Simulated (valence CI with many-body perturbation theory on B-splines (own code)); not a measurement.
## Ts112+: electric-dipole lines

Computed by valence CI with perturbative core correlation (CI+MBPT): three valence electrons over a frozen Dirac-Fock core [He], radial functions for each j: 11 s, 11 p, 9 d, 7 f, 5 g, 2 h, 1 i, with the one-electron correlation potential Σ1 (screened to all orders), the two-electron term Σ2, the three-electron term Σ3, Breit, model QED; selected single and double excitations, second order for the rest (own B-spline code, finite nucleus).

No measured spectrum was set against this ion. As an estimate, large intervals hold to a few tenths of a per cent, small ones and those within an open d or f shell to about a per cent. The start configuration was taken from a lighter ion of the sequence.

Lines 101 to 150 of 296 in falling wavelength, among levels below 51425 eV, chosen from the strongest by gf and those to the six lowest levels. Wavelengths and rates use the calculated energies. Electric multipoles are in the length gauge, E1 and E2 with the static RPA response of the core. Weak lines are less certain than strong ones. Lines between different terms over intervals too small for the method are left out, as are lines whose strength nearly cancels. The highest levels of a list are the least certain.

Levels are named by their leading jj configuration (3d3/2^4 stands for four electrons in 3d with j = 3/2), which in mixed levels can hold well under half, so a name can repeat and another be missing. Letters in brackets count levels of one name in rising energy.

```tsv
λ vac (nm)	Upper	Lower	A (s⁻¹)	S (a.u.)
0.1317	(2s^2 4f5/2) J=5/2	(2s^2 3d3/2) J=3/2	2.22e+15	1.50e-02
0.1316	(2s 2p1/2 4f5/2) J=5/2 [b]	(2s 2p1/2 3d3/2) J=5/2	3.72e+14	2.51e-03
0.1313	(2s 2p1/2 4f5/2) J=5/2 [b]	(2s 2p1/2 3d3/2) J=3/2 [a]	1.48e+14	9.89e-04
0.1310	(2p1/2^2 4d5/2) J=5/2	(2p1/2^2 3p3/2) J=3/2	1.10e+15	7.33e-03
0.1309	(2s 2p1/2 4d5/2) J=3/2	(2s 2p1/2 3p3/2) J=1/2	7.92e+14	3.51e-03
0.1309	(2s 2p1/2 4d5/2) J=5/2 [b]	(2s 2p1/2 3p3/2) J=3/2 [b]	9.19e+14	6.10e-03
0.1309	(2s 2p1/2 4d5/2) J=3/2	(2s 2p1/2 3p3/2) J=3/2 [b]	2.40e+14	1.06e-03
0.1308	(2s 2p1/2 4d5/2) J=5/2 [a]	(2s 2p1/2 3p3/2) J=3/2 [a]	1.10e+15	7.27e-03
0.1307	(2s 2p1/2 4d5/2) J=7/2	(2s 2p1/2 3p3/2) J=5/2	1.11e+15	9.79e-03
0.1306	(2s 2p1/2 4d5/2) J=5/2 [b]	(2s 2p1/2 3p3/2) J=5/2	1.71e+14	1.13e-03
0.1306	(2s^2 4d5/2) J=5/2	(2s^2 3p3/2) J=3/2	1.11e+15	7.30e-03
0.1063	(2s 2p1/2 4p1/2) J=3/2	(2s 2p1/2 3s) J=1/2 [b]	3.18e+14	7.52e-04
0.1058	(2p1/2^2 4p1/2) J=1/2	(2p1/2^2 3s) J=1/2	8.93e+14	1.04e-03
0.1054	(2s 2p1/2 4p1/2) J=1/2 [a]	(2s 2p1/2 3s) J=1/2 [a]	7.02e+14	8.12e-04
0.1053	(2s 2p1/2 4p1/2) J=3/2	(2s 2p1/2 3s) J=3/2	5.10e+14	1.18e-03
0.1052	(2s^2 4p1/2) J=1/2	(2s^2 3s) J=1/2	9.04e+14	1.04e-03
0.1050	(2s 2p1/2 4p1/2) J=1/2 [b]	(2s 2p1/2 3s) J=3/2	7.23e+14	8.26e-04
0.09266	(2s 2p1/2 4d3/2) J=3/2 [b]	(2s 2p1/2 3p1/2) J=1/2 [b]	2.90e+14	4.56e-04
0.09193	(2p1/2^2 4d3/2) J=3/2	(2p1/2^2 3p1/2) J=1/2	5.32e+14	8.16e-04
0.09182	(2s^2 4d3/2) J=3/2	(2s^2 3p1/2) J=1/2	4.94e+14	7.54e-04
0.09174	(2s 2p1/2 4d3/2) J=3/2 [a]	(2s 2p1/2 3p1/2) J=1/2 [a]	4.90e+14	7.48e-04
0.09167	(2s 2p1/2 4d3/2) J=5/2	(2s 2p1/2 3p1/2) J=3/2	5.48e+14	1.25e-03
0.08645	(2s^2 2p3/2) J=3/2	(2s 2p1/2^2) J=1/2	3.33e+13	4.25e-05
0.08279	(2s 2p1/2 2p3/2) J=3/2 [a]	(2s^2 2p1/2) J=1/2	1.27e+13	1.43e-05
0.08250	(2s 2p3/2^2) J=5/2	(2s^2 2p3/2) J=3/2	5.19e+14	8.64e-04
0.08228	(2p1/2 2p3/2^2) J=3/2	(2s 2p1/2 2p3/2) J=1/2	1.34e+15	1.48e-03
0.08224	(2p1/2 2p3/2^2) J=3/2	(2s 2p1/2 2p3/2) J=3/2 [b]	1.83e+14	2.01e-04
0.08220	(2p1/2 2p3/2^2) J=5/2	(2s 2p1/2 2p3/2) J=3/2 [b]	1.66e+15	2.72e-03
0.08193	(2p1/2 2p3/2 3s) J=1/2	(2s 2p1/2 3s) J=1/2 [b]	1.06e+15	5.78e-04
0.08193	(2p1/2 2p3/2 3s) J=3/2 [b]	(2s 2p1/2 3s) J=1/2 [b]	1.19e+15	1.29e-03
0.08178	(2p3/2^3) J=3/2	(2s 2p3/2^2) J=3/2	3.30e+15	3.56e-03
0.08176	(2p3/2^3) J=3/2	(2s 2p3/2^2) J=1/2	8.06e+14	8.70e-04
0.08172	(2p1/2 2p3/2 3p1/2) J=3/2 [a]	(2s 2p1/2 3p1/2) J=3/2	7.40e+14	7.98e-04
0.08172	(2p1/2 2p3/2 3p1/2) J=5/2	(2s 2p1/2 3p1/2) J=3/2	1.64e+15	2.64e-03
0.08171	(2s 2p1/2 2p3/2) J=3/2 [b]	(2s^2 2p1/2) J=1/2	2.19e+15	2.36e-03
0.08171	(2p1/2^2 2p3/2) J=3/2	(2s 2p1/2^2) J=1/2	1.61e+15	1.74e-03
0.08167	(2s 2p1/2 2p3/2) J=1/2	(2s^2 2p1/2) J=1/2	2.24e+15	1.21e-03
0.08167	(2p1/2 2p3/2 3p1/2) J=3/2 [b]	(2s 2p1/2 3p1/2) J=1/2 [b]	1.60e+15	1.72e-03
0.08161	(2p1/2 2p3/2 3p1/2) J=3/2 [a]	(2s 2p1/2 3p1/2) J=1/2 [a]	9.12e+14	9.79e-04
0.08161	(2p1/2 2p3/2 3p1/2) J=1/2	(2s 2p1/2 3p1/2) J=1/2 [a]	1.46e+15	7.83e-04
0.08154	(2p1/2 2p3/2^2) J=1/2	(2s 2p1/2 2p3/2) J=1/2	1.12e+15	5.98e-04
0.08150	(2p1/2 2p3/2 3s) J=5/2	(2s 2p1/2 3s) J=3/2	1.61e+15	2.58e-03
0.08150	(2p1/2 2p3/2^2) J=1/2	(2s 2p1/2 2p3/2) J=3/2 [b]	2.26e+15	1.21e-03
0.08142	(2s 2p3/2 3p1/2) J=1/2	(2s^2 3p1/2) J=1/2	2.07e+15	1.10e-03
0.08140	(2p1/2 2p3/2 3s) J=3/2 [a]	(2s 2p1/2 3s) J=1/2 [a]	1.42e+15	1.51e-03
0.08140	(2s 2p3/2 3p1/2) J=3/2 [b]	(2s^2 3p1/2) J=1/2	1.98e+15	2.11e-03
0.08138	(2s 2p3/2 3s) J=1/2	(2s^2 3s) J=1/2	2.13e+15	1.13e-03
0.08137	(2p1/2 2p3/2 3s) J=3/2 [b]	(2s 2p1/2 3s) J=3/2	4.50e+14	4.78e-04
0.08132	(2p1/2 2p3/2^2) J=3/2	(2s 2p1/2 2p3/2) J=5/2	1.72e+14	1.82e-04
0.08129	(2p1/2 2p3/2^2) J=5/2	(2s 2p1/2 2p3/2) J=5/2	1.56e+15	2.49e-03
```

The run behind this took 2.1 min of wall time on one thread of Arm Neoverse V1. The host was shared with other jobs, which can slow a run.
